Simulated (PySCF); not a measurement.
C2H5BF2O, SMILES COB(F)CF. Heavy atoms are numbered as in [CH3:1][O:2][B:3]([F:4])[CH2:5][F:6]. Hydrogens are named by the atom that carries them.

Geometry optimised at PBE0-D3(BJ)/def2-SVP. The structure was generated by enumeration, and PubChem lists no compound with its InChIKey, so it may never have been made. One conformer was computed; it need not be the lowest.

The numbers are results of PySCF with PBE/def2-TZVP, not measurements.

ESP charges are fitted to the potential on shells at 1.4 to 2.0 van der Waals radii. Atomic charges (e), one atom of each kind:

```json
[
 {"atom": "C1 (CH3)", "IAO": "-0.22", "meta-Löwdin": "-0.14", "Mulliken": "-0.21", "Löwdin": "___", "ESP fit": "-0.14"},
 {"atom": "O2", "IAO": "-0.37", "meta-Löwdin": "-0.34", "Mulliken": "-0.22", "Löwdin": "___", "ESP fit": "-0.40"},
 {"atom": "B3", "IAO": "0.57", "meta-Löwdin": "0.49", "Mulliken": "0.27", "Löwdin": "___", "ESP fit": "0.67"},
 {"atom": "F4", "IAO": "-0.30", "meta-Löwdin": "-0.28", "Mulliken": "-0.21", "Löwdin": "0.35", "ESP fit": "-0.27"},
 {"atom": "C5 (CH2)", "IAO": "-0.15", "meta-Löwdin": "-0.06", "Mulliken": "-0.04", "Löwdin": "___", "ESP fit": "-0.22"},
 {"atom": "F6", "IAO": "-0.31", "meta-Löwdin": "-0.30", "Mulliken": "-0.21", "Löwdin": "0.12", "ESP fit": "-0.18"},
 {"atom": "H on C1", "IAO": "0.16", "meta-Löwdin": "0.13", "Mulliken": "0.13", "Löwdin": "0.12", "ESP fit": "0.11"},
 {"atom": "H on C5", "IAO": "0.16", "meta-Löwdin": "0.13", "Mulliken": "0.11", "Löwdin": "0.15", "ESP fit": "0.11"}
]
```

Task: Fill in the missing entries. (The exact figures need the calculation; the answer reports its results.)

Result: 
- C1 (CH3), Löwdin: -0.31
- O2, Löwdin: 0.38
- B3, Löwdin: -0.90
- C5 (CH2), Löwdin: -0.29

Task: Give the Mayer and Wiberg (Löwdin basis) orders of the bonds. (An estimate is asked for; the answer gives what the named calculation found.)

Result: 
```tsv
bond	Mayer	Wiberg
C1–O2	0.92	1.40
O2–B3	1.36	1.91
B3–F4	1.25	2.07
B3–C5	1.03	1.21
C5–F6	0.99	1.67
```
